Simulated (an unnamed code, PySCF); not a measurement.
Reaction R1 + 2 R2 + R3 + 3 R4 → 6 P1 + P2, each structure at its B3LYP-D3(BJ)/def2-SVP stationary point, reached from a drawn start (curvature not checked).
R1: CH4 (SMILES C), charge 0, multiplicity 1.
P1: H2 (SMILES [H][H]), charge 0, multiplicity 1.
R2: H2O (SMILES O), charge 0, multiplicity 1.
R3, HF (SMILES F) (charge 0, multiplicity 1):
```xyz
2

F      0.0000     0.0000     0.4624
H      0.0000     0.0000    -0.4624
```
R4: SiH4 (SMILES [SiH4]), charge 0, multiplicity 1.
P2: CH9FO2Si3 (SMILES C[Si](F)(O[SiH3])O[SiH3]), charge 0, multiplicity 1.

```tsv
level	reaction energy (kJ/mol)
HF/cc-pV(D+d)Z	-318.6
HF/cc-pV(T+d)Z	-411.7
SVWN5/def2-TZVPP	-417.4
PBE/def2-TZVPP	-388.6
PBE-D3(BJ)/def2-TZVPP	-408.2
BLYP/def2-TZVPP	-406.6
BLYP-D3(BJ)/def2-TZVPP	-449.7
r2SCAN-D4/def2-TZVPP	-466.1
B3LYP-D3(BJ)/def2-TZVPP	-446.6
B3LYP-D4/def2-TZVPP	-453.0
wB97X-V/def2-TZVPP	-439.1
MP2/cc-pV(Q+d)Z	-486.8
CCSD/cc-pV(D+d)Z	-346.0
CCSD(T)/cc-pV(D+d)Z	-357.2
```

P less R. No zero-point or thermal terms. One arrangement of each flexible species, with no search for the lowest.

Frozen-core correlation throughout.

The values were computed with the unnamed code (Gaussian basis) for Hartree–Fock, density functionals and correlated methods; PySCF for the D3/D4 terms. All values are computed, each at the level named.

The unnamed code is a program for electronic structure.
